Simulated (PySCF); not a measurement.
C7H13O (SMILES C[CH]CCCC(C)=O), doublet, geometry from GFN2-xTB. Base run: TPSS/STO-3G run with PySCF.

Here is a job for PySCF.
```python
from pyscf import gto, scf, dft

mol = gto.Mole()
mol.atom = '''
    C     3.04685360    0.82127440    0.88161024
    C     1.86811431   -0.06462596    0.99235433
    C     1.31842906   -0.77836518   -0.17874916
    C     0.56118052    0.15236520   -1.15617418
    C    -0.65807289    0.78575977   -0.49224301
    C    -1.77265636   -0.21067506   -0.24540743
    C    -2.73234120    0.19442824    0.84672823
    O    -1.89365832   -1.23270216   -0.87026609
    H     3.76672591    0.61821436    1.67896646
    H     2.77079183    1.87834295    0.98161984
    H     3.54227313    0.69119011   -0.07818227
    H     1.35987037   -0.11856555    1.94016790
    H     2.13286122   -1.24074612   -0.74773913
    H     0.63380901   -1.56566715    0.14024068
    H     0.23290691   -0.43318701   -2.01596883
    H     1.23712481    0.93553678   -1.50254060
    H    -0.37449847    1.26343479    0.44687326
    H    -1.07462979    1.55817376   -1.14646752
    H    -3.62415318   -0.42584805    0.81657947
    H    -3.00177062    1.24313357    0.75118145
    H    -2.24108662    0.05663616    1.80868372
'''
mol.basis = 'sto-3g'
mol.spin = 1
mol.verbose = 4
mol.build()

mf = dft.UKS(mol)
mf.xc = 'tpss'
mf.kernel()
```

Variants of this job, named by their change:

```json
[
 {"change": "base", "E (Eh)": "-345.50229", "HOMO (eV)": "-2.15", "dipole (D)": "1.56", "<S^2>": "0.755", "core-seconds (rough)": "50"},
 {"change": "functional = pbe; dispersion = d3bj", "E (Eh)": "-344.93701", "HOMO (eV)": "-1.77", "dipole (D)": "1.61", "<S^2>": "0.753", "core-seconds (rough)": "30"},
 {"change": "functional = m06", "E (Eh)": "-345.03432", "HOMO (eV)": "-3.13", "dipole (D)": "1.74", "<S^2>": "0.756", "core-seconds (rough)": "30"},
 {"change": "functional = b97-1", "E (Eh)": "-345.30578", "HOMO (eV)": "-3.10", "dipole (D)": "1.67", "<S^2>": "0.755", "core-seconds (rough)": "20"},
 {"change": "functional = m062x", "E (Eh)": "-345.36279", "HOMO (eV)": "-4.68", "dipole (D)": "1.67", "<S^2>": "0.755", "core-seconds (rough)": "30"},
 {"change": "functional = hse06", "E (Eh)": "-345.04466", "HOMO (eV)": "-3.04", "dipole (D)": "1.70", "<S^2>": "0.755", "core-seconds (rough)": "50"},
 {"change": "functional = m06l", "E (Eh)": "-345.26867", "HOMO (eV)": "-2.15", "dipole (D)": "1.71", "<S^2>": "0.757", "core-seconds (rough)": "30"},
 {"change": "functional = tpssh", "E (Eh)": "-345.48227", "HOMO (eV)": "-2.79", "dipole (D)": "1.61", "<S^2>": "0.755", "core-seconds (rough)": "60"},
 {"change": "functional = hf", "E (Eh)": "-343.21025", "HOMO (eV)": "-7.72", "dipole (D)": "1.83", "<S^2>": "0.766", "core-seconds (rough)": "1"},
 {"change": "functional = blyp; dispersion = d4", "E (Eh)": "-345.17821", "HOMO (eV)": "-1.68", "dipole (D)": "1.57", "<S^2>": "0.753", "core-seconds (rough)": "30"},
 {"change": "functional = mn12l", "E (Eh)": "-344.06896", "HOMO (eV)": "-1.88", "dipole (D)": "1.72", "<S^2>": "0.758", "core-seconds (rough)": "40"},
 {"change": "functional = pbe0; dispersion = d3zero", "E (Eh)": "-345.02578", "HOMO (eV)": "-3.44", "dipole (D)": "1.71", "<S^2>": "0.755", "core-seconds (rough)": "30"},
 {"change": "functional = bhandhlyp", "E (Eh)": "-345.19671", "HOMO (eV)": "-4.99", "dipole (D)": "1.76", "<S^2>": "0.756", "core-seconds (rough)": "20"}
]
```

Absolute energies of different levels of theory aren't comparable as measures of quality.

Open shells are given as the SCF converged; they aren't shown to be the lowest states, and a large step between rows can be another state.
